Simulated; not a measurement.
def2 core potentials replace the inner electrons of Sn.

Cartesian coordinates (Å):
```xyz
18

Sn     0.6903     0.7039     0.3037
Sn     0.6806    -1.8839    -1.9497
Sn    -1.7609     0.5081    -2.0916
Sn    -1.7135    -1.7338     0.4996
O      1.7036    -0.5760    -0.8479
O     -0.5390     1.6196    -0.9780
O     -0.5074    -0.4465     1.4210
O     -2.7582    -0.6202    -0.7837
O     -0.5046    -2.8257    -0.6513
O     -0.5600    -0.7689    -3.0431
H      1.6563    -2.9284    -2.8701
H     -2.7662     1.4066    -3.1271
H     -2.6802    -2.6596     1.5480
C      1.8293     1.9522     1.5838
C      1.6119     1.8912     2.9007
H      2.5740     2.6258     1.1491
H      0.8681     1.2158     3.3362
H      2.1759     2.5198     3.6004
```
Charge 0, spin multiplicity 1.

Problem. Give the HOMO–LUMO gap, LUMO, HOMO, dipole moment and total energy at the level PBE-D3(BJ)/def2-SVP // B3LYP-D3(BJ)/def2-SVP.

Solution. 
| Item | Result |
|---|---|
| HOMO–LUMO gap | 3.75 eV |
| LUMO | -2.60 eV |
| HOMO | -6.35 eV |
| dipole moment | 1.48 D |
| total energy | -1387.5268 Ha |
